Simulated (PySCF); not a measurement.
Finite-field polarisability of Rb⁺ (rubidium, charge +1)

[Kr], closed-shell 1S. Calculation: PySCF 2.14, in def2-QZVPPD with the def2 core potential (28 electrons); scalar relativity through the core potential. Frozen: nothing. Energy changes in a uniform field (μhartree):

| axis | F (au) | HF | MP2 | CCSD | CCSD(T) |
| --- | --- | --- | --- | --- | --- |
| x | 0.0049 | -101.283 | -103.064 | -103.199 | -103.363 |
| x | 0.0098 | -405.223 | -412.360 | -412.900 | -413.558 |

(1) Derive α along x at CCSD(T) from the two fields.

(2) And the mean polarisability at each level?

## Answers

(1) With ΔE = −αF²/2 − γF⁴/24, α = −(16 ΔE(F) − ΔE(2F))/(6F²) = 8.609 bohr³.

(2) HF 8.436, MP2 8.584, CCSD 8.596, CCSD(T) 8.609 bohr³.
